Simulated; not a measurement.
Ideal-gas functions of CH5O2Si (`[CH2][SiH](O)O`) radical at 500 K and 1 bar, from a frequency run at PBE0-D4/def2-TZVP.

Molar mass 77.13 g/mol, point group C1 (symmetry number 1), electronic degeneracy 2, moments of inertia 75.095, 79.17, 133.784 u Å². Harmonic wavenumbers (cm⁻¹, unscaled): 126, 221, 258, 271, 329, 374, 596, 690, 741, 786, 808, 847, 905, 924, 958, 1390, 2226, 3147, 3244, 3913, 3925.

Use S(trans) = R[1.5 ln M + 2.5 ln T − 1.1517]; rotational temperatures θ = 24.2544 K / I; S(rot) = R[ln(√π/σ · √(T³/θAθBθC)) + 1.5]; for each mode x = 1.438777 ν̃/T, S = R[x/(eˣ − 1) − ln(1 − e⁻ˣ)] and H = RT x/(eˣ − 1); 1 cm⁻¹ = 0.0119627 kJ/mol; R = 8.31446 J/(mol·K).

Question: By hand: the entropy, in J/(mol·K).

Answer: Translation 173.8. Rotation: θ = 0.323, 0.3064, 0.1813 K, giving 111.5. Vibration, mode by mode: 16.80, 12.22, 10.98, 10.59, 9.07, 8.09, 4.78, 3.86, 3.43, 3.10, 2.95, 2.70, 2.37, 2.27, 2.10, 0.77, 0.10, 0.01, 0.01, 0.00, 0.00, in all 96.2. Electronic 5.8. Sum 387.3 J/(mol·K).

Question: By hand: H − E and G − E in kJ/mol, counted from the electronic energy.

Answer: Zero-point energy ½ × 26679 × 0.0119627 = 159.6; thermal vibration 26.8; translation, rotation and pV give 4 RT = 16.6. H − E = 203.0 kJ/mol, and G − E = 203.0 − 500 × 387.3/1000 = 9.3 kJ/mol.

Vibration gives 25 % of the entropy, 16.8 J/(mol·K) of it from the mode under 150 cm⁻¹: soft modes count most, and the harmonic formula is weakest for them. The sum counts one conformer and one mirror image; others add a mixing term.

Wall times of runs on this molecule (9 atoms): PBE0-D4/def2-TZVP relaxation, 32 s; PBE0-D4/def2-TZVP vibrational analysis, 87 s. They ran on 4 threads of AMD EPYC 7R43. The hosts were shared with other jobs. The program was a development build.
